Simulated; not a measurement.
`FC[SiH2][SiH2]F` → `FC[SiH3]` + `F[SiH]` at 500 K and 1 bar (silylene formation by 1,1-elimination).

Computed with an electronic-structure code on PBE0-D4/def2-TZVP structures; ΔE is electronic, products minus reactants. CCSD(T)/CBS is the MP2 limit (def2-TZVPP, def2-QZVPP) plus CCSD(T) − MP2 in def2-TZVPP, frozen cores. This one scheme is used for every species. One conformer a species, not always the lowest.

| species | CCSD(T)/CBS energy (Eh) | H − E (kJ/mol) | S (J/(mol·K)) |
| --- | --- | --- | --- |
| `FC[SiH2][SiH2]F` | -819.44343 | 227.1 | 445.4 |
| `FC[SiH3]` | -429.90570 | 175.1 | 332.8 |
| `F[SiH]` | -389.46371 | 40.7 | 260.3 |

H − E and S are ideal-gas, rigid-rotor, harmonic terms from PBE0-D4/def2-TZVP, for one conformer and one mirror image of each species. 1 Eh = 2625.50 kJ/mol, R = 8.31446 J/(mol·K).

Q: By hand: ΔE, ΔH, ΔS and ΔG.

A: ΔE = (-429.90570) + (-389.46371) − (-819.44343) = 0.07402 Eh = 194.3 kJ/mol. Δ(H − E) = 175.1 + 40.7 − 227.1 = -11.3, so ΔH = 183.0 kJ/mol. ΔS = 332.8 + 260.3 − 445.4 = 147.7 J/(mol·K). ΔG = 183.0 − 500 × (147.7)/1000 = 109.2 kJ/mol.

Q: By hand: the equilibrium constant, and the temperature at which ΔG would vanish if ΔH and ΔS stayed fixed.

A: log₁₀ K = −ΔG/(RT ln 10) = -11.4. ΔG = 0 at ΔH/ΔS = 1239 K.

The number of gas molecules changes by +1, which sets the sign of ΔS. A doubt of 5 kJ/mol in ΔE shifts log₁₀ K by 0.5 here. Other conformers and mirror images would add mixing entropy, several J/(mol·K) or more a flexible species. Modes under 60 cm⁻¹, often nearly free rotors, make the harmonic entropy too high. These are equilibria of isolated gas molecules and say nothing of rates. Largest T1 diagnostic: 0.015 (customary marks: 0.02 for closed shells, 0.045 for open ones).

Wall-clock times of runs on species here (3 to 11 atoms): PBE0-D4/def2-TZVPP single point (3 runs), 0.4 to 5.5 s each; PBE0-D4/def2-TZVP relaxation (3 runs), 3 to 61 s each; CCSD(T)/def2-TZVPP single point (3 runs), 0.75 s to 4.9 min each; PBE0-D4/def2-TZVP vibrational analysis (3 runs), 3.7 s to 3.8 min each. They ran on 2 to 4 threads of Arm Neoverse N1 or Arm Neoverse V2 (where recorded). Some hosts were shared, so the times are rough. The program was a development build.
